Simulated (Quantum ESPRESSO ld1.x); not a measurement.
Results of a calculation; reference values are marked as such.
Problem. All-electron atom: the curium ion Cm+ in [Rn] 5f7 7s1.75 6d0.25 (fractional occupations, a model configuration). Code: ld1.x of Quantum ESPRESSO 7.5. Model: Dirac Kohn-Sham, PW91, spin-unpolarised, spherical densities, point nucleus; open shells are shared between the two j in proportion to 2j + 1.

Spin-orbit splittings of the eigenvalues, e(l+1/2) - e(l-1/2), with zeta = 2 splitting/(2l+1) and mean radii in bohr:

| shell | occ. | splitting (eV) | zeta (eV) | <r> j=l-1/2 | <r> j=l+1/2 |
|---|---|---|---|---|---|
| 2p | 6 | 4746 | 3164 | 0.04253 | 0.05333 |
| 3p | 6 | 1106 | 737.2 | 0.1292 | 0.1486 |
| 3d | 10 | 218.5 | 87.40 | 0.1278 | 0.1334 |
| 4p | 6 | 294.5 | 196.4 | 0.2961 | 0.3337 |
| 4d | 10 | 53.29 | 21.31 | 0.3287 | 0.3397 |
| 4f | 14 | 14.39 | 4.110 | 0.3250 | 0.3303 |
| 5p | 6 | ? | ? | 0.6350 | 0.7148 |
| 5d | 10 | 10.95 | 4.379 | 0.7895 | 0.8171 |
| 5f | 7 | 1.404 | 0.4012 | 1.205 | 1.243 |
| 6p | 6 | 11.98 | 7.984 | 1.498 | 1.746 |
| 6d | 0.25 | 0.7347 | 0.2939 | 2.675 | 2.829 |
| 6f | 0 | 0.005442 | 0.001555 | 10.36 | 10.44 |
| 7p | 0 | 1.173 | 0.7819 | 4.291 | 4.931 |
| 7d | 0 | 0.1034 | 0.04136 | 7.764 | 8.021 |

Estimate the 5p splitting.

Solution. 73.39 eV (zeta = 48.92 eV).

Time and hardware: the calculation behind this needed 2.7 s (wall time) on one thread (processor not recorded).
